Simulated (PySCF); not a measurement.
Species: C6H9S (doublet state).
Atom-mapped SMILES: `[CH:1]#[C:2][C@@H:3]([CH2:4][CH3:5])[CH2:6][S:7]` (hydrogens: H8 on C1; H9 on C3; H10, H11 on C4; H12, H13, H14 on C5; H15, H16 on C6)

The calculation used PySCF, UKS B3LYP, pcH-1 on C H S, non-relativistic, mean-field spin-orbit, GIAO. One conformer (not necessarily the lowest) at the GFN2-xTB geometry, without solvent, vibrations or thermal averaging. Couplings are sensitive to structure, and on GFN2-xTB geometries they can be far from those on DFT ones, by a factor of two or more for some ions and for spin on atoms past the first row.

Output of the driver script. Atoms in this output count from 0.

```
UKS, coarse grid
  cycle   1  E = -632.11229833  |g| = 3.42e-01
  cycle   2  E = -632.11135362  |g| = 3.36e-01
  cycle   3  E = -632.16947339  |g| = 4.37e-02
  cycle   4  E = -632.17029554  |g| = 1.80e-02
  cycle   5  E = -632.17044039  |g| = 6.30e-03
  cycle   6  E = -632.17045060  |g| = 4.76e-03
  cycle   7  E = -632.17046172  |g| = 9.22e-04
  cycle   8  E = -632.17046235  |g| = 3.62e-04
UKS, final grid
  cycle   1  E = -632.17041701  |g| = 5.33e-04
  cycle   2  E = -632.17041678  |g| = 9.40e-04
  cycle   3  E = -632.17041721  |g| = 1.91e-04
  cycle   4  E = -632.17041724  |g| = 6.76e-05
  cycle   5  E = -632.17041728  |g| = 6.33e-05
  cycle   6  E = -632.17041738  |g| = 5.55e-05
  cycle   7  E = -632.17041754  |g| = 4.53e-05
  cycle   8  E = -632.17041772  |g| = 1.76e-05
  cycle   9  E = -632.17041774  |g| = 7.51e-06
  cycle  10  E = -632.17041774  |g| = 2.63e-06
E = -632.17041774 Eh   <S^2> = 0.7527 (exact 0.7500)
g shifts (ppm)      1          2          3
  rmc          -219       -219       -219
  gc            -15         50         29
  oz_so          76      19057     443794
  total        -150      18888     443612
hyperfine (MHz)  atom isotope    a_iso     a_fc   dipolar eigenvalues
    0   13C      -0.20      -0.20     -0.40      0.07      0.33
    1   13C      -1.00      -1.00     -0.28     -0.25      0.53
    2   13C      -2.48      -2.48     -0.75     -0.42      1.16
    3   13C       0.34       0.34     -1.43     -0.48      1.91
    4   13C      -0.32      -0.32     -0.25     -0.18      0.43
    5   13C     -15.52     -15.52     -3.50     -1.87      5.37
    6   33S      15.93      15.93    -88.68    -87.81    176.49
    7    1H       0.03       0.03     -0.38     -0.30      0.69
    8    1H      -0.74      -0.74     -2.70     -2.24      4.94
    9    1H       5.57       5.57     -4.50     -2.89      7.40
   10    1H       0.42       0.42     -1.61     -1.20      2.81
   11    1H       2.35       2.35     -0.58     -0.51      1.08
   12    1H       0.47       0.47     -0.61     -0.58      1.19
   13    1H       0.28       0.28     -0.78     -0.69      1.47
   14    1H      93.76      93.76     -5.80     -1.89      7.70
   15    1H      67.87      67.87     -4.99     -2.61      7.60
```

Q: The SCF converged. Why should these EPR parameters still be doubted?

A: The largest g shift is +0.444, past the limit of 0.03 at which the run flags a species of elements up to argon. The orbital-Zeeman/spin–orbit term is second order, a sum of spin–orbit matrix elements over excitation energies, so it grows and becomes less reliable as an excited state comes close; a shift this large should be checked with a method that treats spin–orbit coupling variationally or among several states. The contact and dipolar couplings don't rest on that expansion, but they belong to the state that the SCF found, and a close-lying state with the spin in another orbital would have other couplings; no stability test was run. The run left out the spin–orbit part of the hyperfine coupling.

Q: Where is the spin in this solution (atoms counted from 1)?

A: The largest Mulliken spin population is on S7 (+0.97). ⟨S²⟩ = 0.7527 against the exact 0.7500, so spin contamination is small. 

Q: Average a_iso over equivalent nuclei, turn it into first-order splittings with g = 2.0023, and give the multiplets for abundant isotopes (0.05 mT or more).

A: 
```
nuclei (from 1)  isotope    I         position  a_iso (MHz)  |a| (mT)  splits into
            H15       1H  1/2  2 bonds from S7         93.8      3.35  1:1 doublet
            H16       1H  1/2  2 bonds from S7         67.9      2.42  1:1 doublet
            H10       1H  1/2  4 bonds from S7          5.6      0.20  1:1 doublet
```

Hardware: one thread of an Arm Neoverse V2, no GPU, shared host. Cost: 64 s wall (grids of density and orbitals included), 1.1 GiB resident at most.
